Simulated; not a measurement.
Computed with an electronic-structure code on PBE0-D4/def2-TZVP structures; ΔE is electronic, products minus reactants. CCSD(T)/CBS is the MP2 limit (def2-TZVPP, def2-QZVPP) plus CCSD(T) − MP2 in def2-TZVPP, frozen cores. One conformer a species, not always the lowest.

Reaction (redistribution): `C=[C](S)[AlH][OH]` + `CC(C)[SiH3]` → `C[CH](C)[AlH][OH]` + `C=C([SiH3])S`

| level | ΔE (kcal/mol) |
| --- | --- |
| CCSD/def2-TZVPP | 6.4 |
| SCS-MP2/def2-QZVPP | 6.2 |
| HF/CBS(def2) | 6.9 |
| MP2/CBS(def2) | 6.2 |

Problem. What does CCSD(T)/CBS give? (Estimate.)

Solution. The calculation gave: +6.4 kcal/mol. The listed levels differ from it by 0.0, -0.2, 0.5, -0.2 kcal/mol.

Largest T1 diagnostic among the species: 0.013.

From BLYP to BHLYP (50 % exact exchange), in def2-TZVPP and without D4, ΔE moves by +0.9 kcal/mol. At CCSD(T), def2-SVP lies −0.8 kcal/mol from the extrapolated value and def2-TZVPP +0.0 kcal/mol. Leaving LDA and LC-ωPBE aside and taking each functional with its dispersion term where it has one, the values, not all of them listed here, spread over 1.1 kcal/mol, from BLYP-D4 to B97M-V.

CCSD(T)/CBS has its own doubt, a few kJ/mol and more with outer-core shells, so smaller differences from it don't rank the levels.

Wall times of runs on species here (10 to 14 atoms): BLYP-D4/def2-TZVPP single point (4 runs), 1.8 to 3 s each; PBE0-D4/def2-TZVP vibrational analysis (4 runs), 2.4 to 3.1 min each. They ran on 2 to 4 threads of various AMD EPYC, Arm Neoverse and Intel Xeon processors. The hosts were shared, and the program was a development build.
